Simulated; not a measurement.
Program: an electronic-structure code.

Input:

```yaml
crystal:
  periodic: [false, false, false]
  atoms:
    - { symbol: Al, position_ang: [-0.022133, 0.051664, 0.415324] }
    - { symbol: O, position_ang: [-0.527096, -0.798448, 1.793478] }
    - { symbol: H, position_ang: [-1.335162, -1.282898, 1.849362] }
    - { symbol: F, position_ang: [1.58141, 0.070027, 0.057062] }
    - { symbol: F, position_ang: [-1.048929, 0.236167, -0.854722] }
    - { symbol: S, position_ang: [-0.13782, 2.375631, 1.40834] }
    - { symbol: H, position_ang: [0.736205, 3.037436, 0.663078] }
    - { symbol: H, position_ang: [0.685623, 2.182522, 2.428979] }
basis:
  gaussian: { orbitals: "6-31G*" }
hamiltonian:
  xc: hf
neb:
  order_check: false
  images: 4
  f_tol: 0.03
  max_iterations: 8
  climbing: false
  final_atoms:
    - { symbol: Al, position: [0.06967071, 0.63943885, 0.23953524] }
    - { symbol: O, position: [-0.23854867, -0.18096478, 2.00864498] }
    - { symbol: H, position: [-0.91718376, -0.85201043, 2.00783001] }
    - { symbol: F, position: [1.56126732, 0.10041453, -0.18293443] }
    - { symbol: F, position: [-1.22280814, -0.11877348, -0.4468997] }
    - { symbol: S, position: [-0.11614048, 2.79464697, 0.71253732] }
    - { symbol: H, position: [1.18411967, 3.06854133, 0.68908896] }
    - { symbol: H, position: [-0.38827865, 0.42080801, 2.73309861] }
  initial_path: idpp
```

Run as:

```bash
$ dft run input.yaml --threads 1 --pin off --max-ram 2048MiB --backend cpu --events-out ev --progress --plain --runs-dir out
```

Question: Does this input run?

Answer: The program refused the input.

```
Error: 8 input errors — fix all and re-run
  1. invalid value for `neb.final_atoms`: atom 0 takes position alone, and under basis.gaussian position_ang alone
  2. invalid value for `neb.final_atoms`: atom 1 takes position alone, and under basis.gaussian position_ang alone
  3. invalid value for `neb.final_atoms`: atom 2 takes position alone, and under basis.gaussian position_ang alone
  4. invalid value for `neb.final_atoms`: atom 3 takes position alone, and under basis.gaussian position_ang alone
  5. invalid value for `neb.final_atoms`: atom 4 takes position alone, and under basis.gaussian position_ang alone
  6. invalid value for `neb.final_atoms`: atom 5 takes position alone, and under basis.gaussian position_ang alone
  7. invalid value for `neb.final_atoms`: atom 6 takes position alone, and under basis.gaussian position_ang alone
  8. invalid value for `neb.final_atoms`: atom 7 takes position alone, and under basis.gaussian position_ang alone
```

Cost: the run behind this (8 atoms in its input) lasted 0.03 s of wall time on one thread of Arm Neoverse V1. The host was shared, and the program was a development build.
